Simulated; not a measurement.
Species: C$_{2}$H$_{5}$BN, SMILES `C=C[B-]N` (charge -1, multiplicity 3).

Question: Give a relaxed geometry from PBE0-D3(BJ)/def2-TZVPD run with an electronic-structure code.

Answer: One answer among several that fit: the end point of this relaxation (other conformers can exist; outside a Z-matrix the atoms follow the SMILES, hydrogens last).
Z-matrix (Å, degrees):
```
C
C 1 1.3972
H 2 1.0870 1 121.31
H 2 1.0870 3 116.72 1 -179.68
H 1 1.1058 2 114.15 3 179.02
B 1 1.4792 5 113.78 2 -179.16
N 6 1.4592 1 130.35 5 -10.06
H 7 1.0095 6 117.41 1 139.18
H 7 1.0201 8 109.65 6 134.44
```
